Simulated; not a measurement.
The numbers below are computed, except where a source is named.
Species: Ni3+. Configuration: [Ne] 3s2 3p5 3d7 4f1 (not the ground configuration).

Level of theory: non-relativistic Kohn-Sham, TPSS, spin-unpolarised, spherical densities, point nucleus; meta-GGA in the generalised Kohn-Sham scheme (a radial shooting solver on a logarithmic mesh with Libxc functionals).

Energy parts (Ry):
part                       energy
total                 -3003.89734
kinetic                3001.85556
electron-nucleus      -7069.27581
Hartree                1185.62128
exchange-correlation   -122.09837

Orbitals (lengths in bohr, moments of r in powers of bohr; r(max) is where P^2 peaks):
| orbital | occ. | eigenvalue (Ry) | <r^2> | <r^4> | r(max) |
|---|---|---|---|---|---|
| 1s | 2 | -602.6988 | 0.004024 | 0.00004128 | 0.03614 |
| 2s | 2 | -75.37690 | 0.07242 | 0.009099 | 0.2072 |
| 2p | 6 | -66.27272 | 0.05742 | 0.006654 | 0.1659 |
| 3s | 2 | -12.12490 | 0.6233 | 0.6176 | 0.6427 |
| 3p | 5 | -9.30433 | 0.6761 | 0.7743 | 0.6436 |
| 3d | 7 | -4.58956 | 0.8652 | 1.606 | 0.6053 |
| 4s | 0 | -2.88409 | 4.595 | 31.78 | 1.801 |
| 4p | 0 | -2.25014 | 6.018 | 55.65 | 2.016 |
| 4d | 0 | -1.39466 | 11.49 | 200.0 | 2.881 |
| 4f | 1 | -0.85335 | 21.49 | 679.6 | 4.066 |
| 5f | 0 | -0.48415 | 72.22 | 7278 | 8.207 |

The highest occupied level is 4f at -11.610 eV. The configuration is held as typed, so some empty levels lie below it. The electron density at the nucleus is 1.495e+04 e/bohr^3. The density falls to 0.001 e/bohr^3 at r = 4.59 bohr.

The run behind this took 0.15 s of wall time on one thread (processor not recorded).
